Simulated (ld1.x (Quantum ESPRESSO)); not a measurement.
## PBE RRKJ dataset for californium, fully relativistic all-electron reference.

The input file (ld1.x (Quantum ESPRESSO) 7.5):

```
&input
   title='Cf', zed=98., rel=2, dft='PBE', iswitch=3,
   config='[Rn] 5f10 6d0.5 7s1.5 7p0', rel_dist='average',
   nld=7, rlderiv=2.65, eminld=-6.0, emaxld=5.0, deld=0.02
 /
 &inputp
   pseudotype=2, tm=.false., rho0=0.01, lloc=0,
   nlcc=.true.,
   file_pseudopw='Cf.UPF', file_wfcaegen='ae.wfc', file_wfcncgen='nc.wfc', file_beta='beta', file_chi='chi'
 /
4
6P  2  1   6.00   0.00  2.40  2.40  0.0
6D  3  2   0.50   0.00  2.45  2.45  0.0
5F  4  3  10.00   0.00  1.25  1.25  0.0
6S  1  0   2.00   0.00  1.70  1.70  0.0
 &test
   configts(1)='5f10 6s2 6p6 6d0.5 7s1.5 7p0'
 /
```

Command:

```bash
ld1.x < Cf.in > Cf.out
```

The program printed (shortened: banner, matrices, multipoles, cross overlaps and the repeated all-electron block are left out):

```
Program LD1 v.7.5
 classical turning point too close to mesh           7           0          -1
 classical turning point too close to mesh           7           1           1
 classical turning point too close to mesh           7           1          -2
     --------------------------- All-electron run ----------------------------

     Cf
     dirac relativistic calculation

     atomic number is 98.00
     dft =PBE   lsd =0 sic =0 latt =0  beta=0.20 tr2=1.0E-14
     Exchange-correlation= PBE
                           (   1   4   3   4   0   0   0)
     mesh =1297 r(mesh) = 100.99111 a.u. xmin = -7.00 dx = 0.01250
     1 Ry =  13.60569312 eV, c = 137.03599908

     n l j   nl                  e(Ry)          e(Ha)          e(eV)
     Spin orbit split results
     1 0 0.5 1S 1( 2.00)     -9955.6619     -4977.8309   -135453.6800
     2 0 0.5 2S 1( 2.00)     -1905.1657      -952.5828    -25921.0992
     2 1 0.5 2P 1( 2.00)     -1839.7208      -919.8604    -25030.6762
     2 1 1.5 2P 1( 4.00)     -1452.1364      -726.0682    -19757.3228
     3 0 0.5 3S 1( 2.00)      -490.3466      -245.1733     -6671.5052
     3 1 0.5 3P 1( 2.00)      -460.7894      -230.3947     -6269.3596
     3 1 1.5 3P 1( 4.00)      -369.9898      -184.9949     -5033.9670
     4 0 0.5 4S 1( 2.00)      -129.3604       -64.6802     -1760.0374
     4 1 0.5 4P 1( 2.00)      -115.8348       -57.9174     -1576.0122
     4 1 1.5 4P 1( 4.00)       -91.4150       -45.7075     -1243.7647
     3 2 1.5 3D 1( 4.00)      -324.7773      -162.3887     -4418.8207
     3 2 2.5 3D 1( 6.00)      -307.0953      -153.5477     -4178.2447
     5 0 0.5 5S 1( 2.00)       -29.4201       -14.7101      -400.2815
     5 1 0.5 5P 1( 2.00)       -23.9355       -11.9677      -325.6590
     5 1 1.5 5P 1( 4.00)       -17.7332        -8.8666      -241.2722
     4 2 1.5 4D 1( 4.00)       -70.3931       -35.1966      -957.7474
     4 2 2.5 4D 1( 6.00)       -66.0183       -33.0092      -898.2252
     6 0 0.5 6S 1( 2.00)        -4.1064        -2.0532       -55.8705
     5 2 1.5 5D 1( 4.00)        -9.7929        -4.8964      -133.2387
     5 2 2.5 5D 1( 6.00)        -8.8727        -4.4363      -120.7189
     4 3 2.5 4F 1( 6.00)       -38.3245       -19.1623      -521.4319
     4 3 3.5 4F 1( 8.00)       -37.1256       -18.5628      -505.1201
     6 1 0.5 6P 1( 2.00)        -2.5021        -1.2510       -34.0428
     6 1 1.5 6P 1( 4.00)        -1.5549        -0.7774       -21.1550
     5 3 2.5 5F 1( 4.29)        -0.3500        -0.1750        -4.7625
     5 3 3.5 5F 1( 5.71)        -0.2316        -0.1158        -3.1512
     6 2 1.5 6D 1( 0.20)        -0.0766        -0.0383        -1.0416
     6 2 2.5 6D 1( 0.30)        -0.0489        -0.0245        -0.6654
     7 0 0.5 7S 1( 1.50)        -0.2943        -0.1471        -4.0038
     7 1 0.5 7P 1( 0.00)        -0.0999        -0.0500        -1.3595
     7 1 1.5 7P 1( 0.00)        -0.0615        -0.0307        -0.8365
     Averaged results
     1 0     1S 1( 2.00)     -9955.6619     -4977.8309   -135453.6800
     2 0     2S 1( 2.00)     -1905.1657      -952.5828    -25921.0992
     2 1     2P 1( 6.00)     -1581.3312      -790.6656    -21515.1073
     3 0     3S 1( 2.00)      -490.3466      -245.1733     -6671.5052
     3 1     3P 1( 6.00)      -400.2563      -200.1282     -5445.7645
     4 0     4S 1( 2.00)      -129.3604       -64.6802     -1760.0374
     4 1     4P 1( 6.00)       -99.5549       -49.7775     -1354.5139
     3 2     3D 1(10.00)      -314.1681      -157.0841     -4274.4751
     5 0     5S 1( 2.00)       -29.4201       -14.7101      -400.2815
     5 1     5P 1( 6.00)       -19.8006        -9.9003      -269.4011
     4 2     4D 1(10.00)       -67.7683       -33.8841      -922.0341
     6 0     6S 1( 2.00)        -4.1064        -2.0532       -55.8705
     5 2     5D 1(10.00)        -9.2407        -4.6204      -125.7268
     4 3     4F 1(14.00)       -37.6395       -18.8197      -512.1109
     6 1     6P 1( 6.00)        -1.8706        -0.9353       -25.4510
     5 3     5F 1(10.00)        -0.2824        -0.1412        -3.8418
     6 2     6D 1( 0.50)        -0.0600        -0.0300        -0.8158
     7 0     7S 1( 1.50)        -0.2943        -0.1471        -4.0038
     7 1     7P 1( 0.00)        -0.0743        -0.0371        -1.0108

     final scf error:  3.7E-15 reached in  28 iterations

     Etot =  -66218.249520 Ry,  -33109.124760 Ha, -900945.182114 eV

     Ekin =   84592.459556 Ry,   42296.229778 Ha, 1150939.045234 eV
     Encl = -174195.850215 Ry,  -87097.925107 Ha,-2370055.281319 eV
     Eh   =   24464.847904 Ry,   12232.423952 Ha,  332861.212880 eV
     Exc  =   -1079.706765 Ry,    -539.853383 Ha,  -14690.158908 eV

     normalization and overlap integrals

     s(1S/1S) =  1.000000  <r> =   0.0124  <r2> =    0.0002  r(max) =   0.0072
     s(2S/2S) =  1.000000  <r> =   0.0511  <r2> =    0.0032  r(max) =   0.0435
     s(2P/2P) =  1.000000  <r> =   0.0410  <r2> =    0.0022  r(max) =   0.0314
     s(2P/2P) =  1.000000  <r> =   0.0521  <r2> =    0.0033  r(max) =   0.0404
     s(3S/3S) =  1.000000  <r> =   0.1334  <r2> =    0.0205  r(max) =   0.1243
     s(3P/3P) =  1.000000  <r> =   0.1249  <r2> =    0.0184  r(max) =   0.1153
     s(3P/3P) =  1.000000  <r> =   0.1448  <r2> =    0.0244  r(max) =   0.1340
     s(4S/4S) =  1.000000  <r> =   0.2884  <r2> =    0.0940  r(max) =   0.2767
     s(4P/4P) =  1.000000  <r> =   0.2858  <r2> =    0.0931  r(max) =   0.2732
     s(4P/4P) =  1.000000  <r> =   0.3240  <r2> =    0.1192  r(max) =   0.3096
     s(3D/3D) =  1.000000  <r> =   0.1244  <r2> =    0.0182  r(max) =   0.1031
     s(3D/3D) =  1.000000  <r> =   0.1301  <r2> =    0.0197  r(max) =   0.1070
     s(5S/5S) =  1.000000  <r> =   0.5895  <r2> =    0.3887  r(max) =   0.5641
     s(5P/5P) =  1.000000  <r> =   0.6089  <r2> =    0.4166  r(max) =   0.5784
     s(5P/5P) =  1.000000  <r> =   0.6896  <r2> =    0.5339  r(max) =   0.6473
     s(4D/4D) =  1.000000  <r> =   0.3182  <r2> =    0.1167  r(max) =   0.2945
     s(4D/4D) =  1.000000  <r> =   0.3293  <r2> =    0.1247  r(max) =   0.3058
     s(6S/6S) =  1.000000  <r> =   1.3046  <r2> =    1.9047  r(max) =   1.1943
     s(5D/5D) =  1.000000  <r> =   0.7580  <r2> =    0.6528  r(max) =   0.6890
     s(5D/5D) =  1.000000  <r> =   0.7859  <r2> =    0.7018  r(max) =   0.7154
     s(4F/4F) =  1.000000  <r> =   0.3132  <r2> =    0.1142  r(max) =   0.2567
     s(4F/4F) =  1.000000  <r> =   0.3185  <r2> =    0.1179  r(max) =   0.2599
     s(6P/6P) =  1.000000  <r> =   1.4614  <r2> =    2.4095  r(max) =   1.2873
     s(6P/6P) =  1.000000  <r> =   1.7453  <r2> =    3.4529  r(max) =   1.5144
     s(5F/5F) =  1.000000  <r> =   1.1820  <r2> =    1.7641  r(max) =   0.8629
     s(5F/5F) =  1.000000  <r> =   1.2377  <r2> =    1.9720  r(max) =   0.8847
     s(6D/6D) =  1.000000  <r> =   3.7445  <r2> =   18.1629  r(max) =   2.3164
     s(6D/6D) =  1.000000  <r> =   4.3731  <r2> =   25.2156  r(max) =   2.5601
     s(7S/7S) =  1.000000  <r> =   3.9561  <r2> =   17.8679  r(max) =   3.2872
     s(7P/7P) =  1.000000  <r> =   5.6047  <r2> =   36.6716  r(max) =   4.4372
     s(7P/7P) =  1.000000  <r> =   6.9280  <r2> =   56.0506  r(max) =   5.4197

     ------------------------ End of All-electron run ------------------------

     --------------------- Generating NC pseudopotential ---------------------

      Generating local pot.: lloc=0, matching radius rcloc =   1.7000

      Computing core charge for nlcc:

       r > 0.86 : true rho core
       r < 0.86 : rho core = a sin(br)/r    a=  48.02  b=   3.00

      Integrated core pseudo-charge :  20.65

     Fully relativistic calculation: |psi|^2

     Wfc 6P LC norm =  0.99970474 SC norm =  0.00029513 missing  0.00000013

     Wfc 6P LC norm =  0.99979541 SC norm =  0.00020331 missing  0.00000129

     Wfc 6D LC norm =  0.99995220 SC norm =  0.00004726 missing  0.00000054

     Wfc 6D LC norm =  0.99996447 SC norm =  0.00002998 missing  0.00000555

     Wfc 5F LC norm =  0.99954183 SC norm =  0.00045817 missing  0.00000000

     Wfc 5F LC norm =  0.99956979 SC norm =  0.00042929 missing  0.00000092

      Wfc   6P  rcut= 2.375  Estimated cut-off energy=       32.90 Ry
      This function has    0 nodes for 0 < r <    2.375

      Wfc   6P  rcut= 2.375  Estimated cut-off energy=       32.28 Ry
      This function has    0 nodes for 0 < r <    2.375

      Wfc   6D  rcut= 2.435  Estimated cut-off energy=       38.78 Ry
      This function has    0 nodes for 0 < r <    2.435

      Wfc   6D  rcut= 2.435  Estimated cut-off energy=       38.64 Ry
      This function has    0 nodes for 0 < r <    2.435

      Wfc   5F  rcut= 1.240  Estimated cut-off energy=      192.19 Ry
      This function has    0 nodes for 0 < r <    1.240

      Wfc   5F  rcut= 1.240  Estimated cut-off energy=      191.96 Ry
      This function has    0 nodes for 0 < r <    1.240

     ------------------- End of pseudopotential generation -------------------

 classical turning point too close to mesh           7           0          -1
 classical turning point too close to mesh           7           1           1
 classical turning point too close to mesh           7           1          -2
     Computing logarithmic derivative in   2.64138
     Message from routine compute phi:
     negative determinant

      ld=  -0.106646 f2ae -0.139388 faenor  0.463798
     Computing logarithmic derivative in   2.64138
     Computing the partial wave expansion
       no projector for channel:   0
     R is outside the sphere for l=    1 j= 0.50
     R is outside the sphere for l=    1 j= 1.50
     R is outside the sphere for l=    2 j= 1.50
     R is outside the sphere for l=    2 j= 2.50
     R is outside the sphere for l=    3 j= 2.50
     R is outside the sphere for l=    3 j= 3.50

     ---------------------- Testing the pseudopotential ----------------------

     Cf
     dirac relativistic calculation

     atomic number is 98.00   valence charge is 20.00
     dft =PBE   lsd =0 sic =0 latt =0  beta=0.20 tr2=1.0E-14
     mesh =1297 r(mesh) = 100.99111 xmin = -7.00 dx = 0.01250

     n l  j  nl             e AE (Ry)       e PS (Ry)    De AE-PS (Ry)
     4 3 2.5 5F   1( 4.29)       -0.35004       -0.35003       -0.00001
     4 3 3.5 5F   1( 5.71)       -0.23161       -0.23161        0.00001
     1 0 0.5 6S   1( 2.00)       -4.10641       -4.10641        0.00001
     2 1 0.5 6P   1( 2.00)       -2.50210       -2.50210       -0.00000
     2 1 1.5 6P   1( 4.00)       -1.55487       -1.55487        0.00000
     3 2 1.5 6D   1( 0.20)       -0.07655       -0.07655       -0.00000
     3 2 2.5 6D   1( 0.30)       -0.04890       -0.04890        0.00000
     2 0 0.5 7S   1( 1.50)       -0.29427       -0.31526        0.02098  !
     3 1 0.5 7P   1( 0.00)       -0.09992       -0.10132        0.00140
     3 1 1.5 7P   1( 0.00)       -0.06148       -0.06258        0.00109

     eps = 7.7E-15  iter = 23

     Etot =  -66218.249520 Ry,  -33109.124760 Ha, -900945.182114 eV
     Etotps =  -305.835444 Ry,    -152.917722 Ha,   -4161.103198 eV

     Ekin =     175.633634 Ry,      87.816817 Ha,    2389.617332 eV
     Encl =    -525.283714 Ry,    -262.641857 Ha,   -7146.849012 eV
     Ehrt =     237.733638 Ry,     118.866819 Ha,    3234.530924 eV
     Ecxc =     -85.540473 Ry,     -42.770237 Ha,   -1163.837431 eV
     (Ecc =     -50.120627 Ry,     -25.060314 Ha,    -681.925875 eV)
     Epseu=    -108.378529 Ry,     -54.189265 Ha,   -1474.565011 eV

     ---------------------- End of pseudopotential test ----------------------
```

A Bessel basis up to 400 Ry misses an occupied level by 0.99 Ry, so cutoffs and ghosts were not judged. The potential misses its own reference levels by up to 0.3 eV. ld1.x takes every shell without a wave as core, so the model core holds the 7s electrons as well and exchange and correlation see them twice. This cancels in the reference configuration, but the file is broken for other ones, and its errors say nothing about a proper core correction.

Generation and configuration tests took about 3.2 s on one core of a shared server CPU.
